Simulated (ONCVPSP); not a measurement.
## Scattering properties, ONCV potential for Th

| Item | Value |
| --- | --- |
| Element | Th (Z = 90) |
| Generator | ONCVPSP 4.0.1 |
| Type | optimised norm-conserving Vanderbilt (ONCV) |
| Functional | PBE |
| Relativity | fully relativistic |
| Frozen core | [Xe] 4f14 5d10 |
| Valence charge | 12 |
| Reference configuration | 6s2 6p6 6d2 7s1.75 7p0.25 |
| Partial waves | 6s+7s: rc 2.90 bohr, ncon 4, nbas 8, qcut 5.2 1/bohr, 2 projectors; 6p+7p: rc 2.85 bohr, ncon 4, nbas 8, qcut 3.8 1/bohr, 2 projectors; 6d: rc 4.00 bohr, ncon 4, nbas 9, qcut 4.4 1/bohr, 1 projector; f scattering state at 0.42 Ha: rc 3.05 bohr, ncon 4, nbas 9, qcut 3.4 1/bohr, 2 projectors, debl 2 Ha |
| Local potential | polynomial inside 2.20 bohr (lpopt 5, dvloc0 4 Ha) |
| Core correction | Teter function fitted to the true core (icmod 2), fcfact 0.25 |

Open shells are filled in proportion to 2j + 1.

In the f channel the program set the typed energies aside and used -0.137, 1.863 Ha (j = l + 1/2; the other j can differ).

The phase is arctan(r·R′/R) of the radial function R(r), unwrapped; energies in Ha, scanned from -3 to 5 Ha. A pole is an energy at which the radial function vanishes at the test radius. The pseudo phase is shifted by a multiple of π to meet the all-electron one at the reference energy, and phase errors are pseudo minus all-electron; the curves can meet again beyond the range given. Levels narrower than the energy grid can be missing from the lists of poles.

```json
{"channel": "s", "radius (bohr)": "2.94", "reference energy (Ha)": "-0.17", "poles, all-electron": "-1.64, 1.50", "poles, pseudo": "-1.64, 1.47, 4.81", "unbroken range about the reference energy with phases within 0.05 rad": "below 2.6", "phase error 1 Ha above the reference energy (rad)": "-0.001"}
{"channel": "p3/2", "radius (bohr)": "2.89", "reference energy (Ha)": "-0.05", "poles, all-electron": "-0.57, 2.74", "poles, pseudo": "-0.57, 2.57", "unbroken range about the reference energy with phases within 0.05 rad": "below 3.2", "phase error 1 Ha above the reference energy (rad)": "-0.013"}
{"channel": "p1/2", "radius (bohr)": "2.89", "reference energy (Ha)": "-0.07", "poles, all-electron": "-0.96, 2.22", "poles, pseudo": "-0.96, 2.14", "unbroken range about the reference energy with phases within 0.05 rad": "below 3.1", "phase error 1 Ha above the reference energy (rad)": "-0.004"}
{"channel": "d5/2", "radius (bohr)": "4.06", "reference energy (Ha)": "-0.12", "poles, all-electron": "0.04, 1.51, 3.84", "poles, pseudo": "0.03, 1.36, 3.13", "unbroken range about the reference energy with phases within 0.05 rad": "below 0.4", "phase error 1 Ha above the reference energy (rad)": "-0.045"}
{"channel": "d3/2", "radius (bohr)": "4.06", "reference energy (Ha)": "-0.13", "poles, all-electron": "-0.00, 1.45, 3.76", "poles, pseudo": "-0.00, 1.37, 3.33", "unbroken range about the reference energy with phases within 0.05 rad": "below 0.4", "phase error 1 Ha above the reference energy (rad)": "-0.023"}
{"channel": "f7/2", "radius (bohr)": "3.10", "reference energy (Ha)": "-0.14", "poles, all-electron": "-0.07, 1.86", "poles, pseudo": "-0.07, 1.86", "unbroken range about the reference energy with phases within 0.05 rad": "below 0.3", "phase error 1 Ha above the reference energy (rad)": "+0.131"}
{"channel": "f5/2", "radius (bohr)": "3.10", "reference energy (Ha)": "-0.14", "poles, all-electron": "-0.10, 1.84", "poles, pseudo": "-0.10, 1.84", "unbroken range about the reference energy with phases within 0.05 rad": "below 0.2", "phase error 1 Ha above the reference energy (rad)": "+0.123"}
```

Phases in the p3/2 channel:

| E (Ha) | all-electron | pseudo |
| --- | --- | --- |
| -2.98 | 1.382 | 1.382 |
| -2.76 | 1.370 | 1.370 |
| -2.54 | 1.356 | 1.356 |
| -2.32 | 1.338 | 1.337 |
| -2.10 | 1.314 | 1.313 |
| -1.88 | 1.280 | 1.280 |
| -1.66 | 1.228 | 1.228 |
| -1.44 | 1.134 | 1.134 |
| -1.22 | 0.889 | 0.889 |
| -1.00 | -0.266 | -0.267 |
| -0.78 | -1.337 | -1.338 |
| -0.56 | -1.579 | -1.579 |
| -0.34 | -1.695 | -1.695 |
| -0.12 | -1.788 | -1.788 |
| 0.10 | -1.898 | -1.898 |
| 0.32 | -2.071 | -2.072 |
| 0.54 | -2.441 | -2.444 |
| 0.76 | -3.274 | -3.287 |
| 0.98 | -4.009 | -4.022 |
| 1.20 | -4.314 | -4.323 |
| 1.42 | -4.456 | -4.464 |
| 1.64 | -4.538 | -4.546 |
| 1.86 | -4.592 | -4.601 |
| 2.08 | -4.631 | -4.642 |
| 2.30 | -4.663 | -4.676 |
| 2.52 | -4.689 | -4.706 |
| 2.74 | -4.713 | -4.735 |
| 2.96 | -4.735 | -4.766 |
| 3.18 | -4.758 | -4.803 |
| 3.40 | -4.783 | -4.856 |
| 3.62 | -4.811 | -4.948 |
| 3.84 | -4.847 | -5.179 |
| 4.06 | -4.898 | -6.270 |
| 4.28 | -4.978 | -7.379 |
| 4.50 | -5.137 | -7.613 |
| 4.72 | -5.574 | -7.703 |
| 4.94 | -6.715 | -7.752 |

The ONCVPSP run behind this took 11 s of wall time on one thread (processor not recorded).
